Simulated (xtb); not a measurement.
CH₃BO, charge +1, doublet, from a rough starting geometry (a state made from the parent by changing its charge; the spin is typed, not shown lowest); GFN2-xTB in xtb.

Input for xtb:
```
$ xtb mol.xyz --gfn 2 --chrg 1 --uhf 1 --opt vtight --json

# file mol.xyz
6

B     -0.48351224    -0.00872892    -0.13231156
H     -1.06282953    -0.43746679     0.77635201
H     -0.87579073     1.05773695    -0.49342146
H     -0.52566418    -0.78611269    -1.08880744
O      1.96167001     0.16035013     0.66347435
C      0.88724181     0.06339558     0.28450658
```

The log (banner, timings and long lists left out):

```
   ID    Z sym.   atoms
    1    5 B      1
    2    1 H      2-4
    3    8 O      5
    4    6 C      6

           -------------------------------------------------
          |                Calculation Setup                |
           -------------------------------------------------

           -------------------------------------------------
          |                 G F N 2 - x T B                 |
           -------------------------------------------------

          ...................................................
          :                      SETUP                      :
          :.................................................:
          :  # basis functions                  15          :
          :  # atomic orbitals                  15          :
          :  # shells                            9          :
          :  # electrons                        15          :
          :  max. iterations                   250          :
          :  Hamiltonian                  GFN2-xTB          :
          :  restarted?                      false          :
          :  GBSA solvation                  false          :
          :  PC potential                    false          :
          :  electronic temp.          300.0000000     K    :
          :  accuracy                    1.0000000          :
          :  -> integral cutoff          0.2500000E+02      :
          :  -> integral neglect         0.1000000E-07      :
          :  -> SCF convergence          0.1000000E-05 Eh   :
          :  -> wf. convergence          0.1000000E-03 e    :
          :  Broyden damping             0.4000000          :
          :  net charge                          1          :
          :  unpaired electrons                  1          :
          ...................................................

 iter      E             dE          RMSdq      gap      omega  full diag
   1     -8.4499835 -0.844998E+01  0.101E+01    6.49       0.0  T
   2     -8.4729587 -0.229751E-01  0.537E+00    4.22       1.0  T
   3     -8.4864337 -0.134750E-01  0.373E+00    5.26       1.0  T
   4     -8.5019275 -0.154938E-01  0.107E+00    4.78       1.0  T
   5     -8.5080837 -0.615611E-02  0.338E-01    4.55       1.0  T
   6     -8.5081420 -0.583484E-04  0.275E-01    4.52       1.0  T
   7     -8.5084586 -0.316615E-03  0.727E-02    4.55       1.0  T
   8     -8.5084559  0.273498E-05  0.434E-02    4.57       1.0  T
   9     -8.5084658 -0.990979E-05  0.664E-03    4.56       6.1  T
  10     -8.5084659 -0.825781E-07  0.273E-03    4.56      14.9  T
  11     -8.5084659 -0.276183E-09  0.316E-04    4.56     129.1  T
  12     -8.5084659 -0.349544E-09  0.367E-04    4.56     111.3  T

   *** convergence criteria satisfied after 12 iterations ***

         :::::::::::::::::::::::::::::::::::::::::::::::::::::
         ::                     SUMMARY                     ::
         :::::::::::::::::::::::::::::::::::::::::::::::::::::
         :: total energy              -8.385254539307 Eh    ::
         :: gradient norm              0.114378052298 Eh/a0 ::
         :: HOMO-LUMO gap              4.558105428753 eV    ::
         ::.................................................::
         :: SCC energy                -8.508465763984 Eh    ::
         :: -> isotropic ES            0.139736207144 Eh    ::
         :: -> anisotropic ES         -0.017851064904 Eh    ::
         :: -> anisotropic XC          0.006450631759 Eh    ::
         :: -> dispersion             -0.001154350742 Eh    ::
         :: repulsion energy           0.123211224677 Eh    ::
         :: add. restraining           0.000000000000 Eh    ::
         :: total charge               1.000000000000 e     ::
         :::::::::::::::::::::::::::::::::::::::::::::::::::::

      -----------------------------------------------------------
     |                   =====================                   |
     |                        A N C O P T                        |
[...]
 * total energy  :    -8.3996086 Eh     change       -0.9340859E-04 Eh
 * total energy  :    -8.3997326 Eh     change       -0.1239385E-03 Eh
 * total energy  :    -8.3998619 Eh     change       -0.1293076E-03 Eh
 * total energy  :    -8.4001059 Eh     change       -0.2439876E-03 Eh
 * total energy  :    -8.4004625 Eh     change       -0.3565926E-03 Eh
 * total energy  :    -8.4004847 Eh     change       -0.2223375E-04 Eh
 * total energy  :    -8.4004916 Eh     change       -0.6890668E-05 Eh
 * total energy  :    -8.4004948 Eh     change       -0.3178669E-05 Eh
 * total energy  :    -8.4004957 Eh     change       -0.9593963E-06 Eh
 * total energy  :    -8.4004963 Eh     change       -0.5519022E-06 Eh
 * total energy  :    -8.4004964 Eh     change       -0.1111457E-06 Eh
 * total energy  :    -8.4004964 Eh     change       -0.2185526E-07 Eh
   *** GEOMETRY OPTIMIZATION CONVERGED AFTER 19 ITERATIONS ***
         :: total energy              -8.400496401665 Eh    ::
[...]
         :::::::::::::::::::::::::::::::::::::::::::::::::::::

           -------------------------------------------------
          |                Property Printout                |
           -------------------------------------------------

    * Orbital Energies and Occupations

         #    Occupation            Energy/Eh            Energy/eV
      -------------------------------------------------------------
         1        2.0000           -1.0340961             -28.1392
         2        2.0000           -0.8898063             -24.2129
         3        2.0000           -0.8607116             -23.4212
         4        2.0000           -0.8600737             -23.4038
         5        2.0000           -0.8021505             -21.8276
         6        2.0000           -0.7301305             -19.8679
         7        2.0000           -0.6897091             -18.7679
         8        1.0000           -0.6511674             -17.7192 (HOMO)
         9                         -0.5104399             -13.8898 (LUMO)
        10                         -0.5098211             -13.8729
        11                         -0.1761538              -4.7934
        12                          0.0468730               1.2755
        13                          0.1520917               4.1386
        14                          0.2632985               7.1647
        15                          0.8594634              23.3872
      -------------------------------------------------------------
                  HL-Gap            0.1407276 Eh            3.8294 eV
             Fermi-level           -0.6256209 Eh          -17.0240 eV

     #   Z          covCN         q      C6AA      α(0)
     1   5 B        3.693     0.031    21.966     7.590
     2   1 H        0.929     0.183     1.191     1.707
     3   1 H        0.929     0.183     1.191     1.706
     4   1 H        0.929     0.252     0.869     1.458
     5   8 O        0.856     0.080    14.089     5.032
     6   6 C        1.761     0.272    25.018     8.088

 Mol. C6AA /au·bohr⁶  :        272.242434
 Mol. C8AA /au·bohr⁸  :       7040.262757
 Mol. α(0) /au        :         25.581327

Wiberg/Mayer (AO) data.
largest (>0.10) Wiberg bond orders for each atom

 ---------------------------------------------------------------------------
     #   Z sym  total        # sym  WBO       # sym  WBO       # sym  WBO
 ---------------------------------------------------------------------------
     1   5 B    3.375 --     6 C    1.090     2 H    0.752     3 H    0.752
                             4 H    0.677     5 O    0.104
     2   1 H    0.959 --     1 B    0.752
     3   1 H    0.959 --     1 B    0.752
     4   1 H    0.907 --     1 B    0.677
     5   8 O    2.704 --     6 C    2.479     1 B    0.104
     6   6 C    3.726 --     5 O    2.479     1 B    1.090
 ---------------------------------------------------------------------------

Topologies differ in total number of bonds
Writing topology from bond orders to xtbtopo.mol

molecular dipole:
                 x           y           z       tot (Debye)
 q only:       -0.246      -0.098      -0.182
   full:       -0.132      -0.054      -0.104       0.450
molecular quadrupole (traceless):
                xx          xy          yy          xz          yz          zz
 q only:        2.182       1.084      -1.415       2.067      -0.028      -0.767
  q+dip:        1.987       1.358      -1.338       2.300      -0.181      -0.649
   full:        0.932       0.692      -0.721       1.231       0.279      -0.211

optimized geometry written to: xtbopt.xyz

           -------------------------------------------------
          | TOTAL ENERGY               -8.400496401665 Eh   |
          | GRADIENT NORM               0.000044886814 Eh/α |
          | HOMO-LUMO GAP               3.829392182312 eV   |
           -------------------------------------------------

normal termination of xtb
```
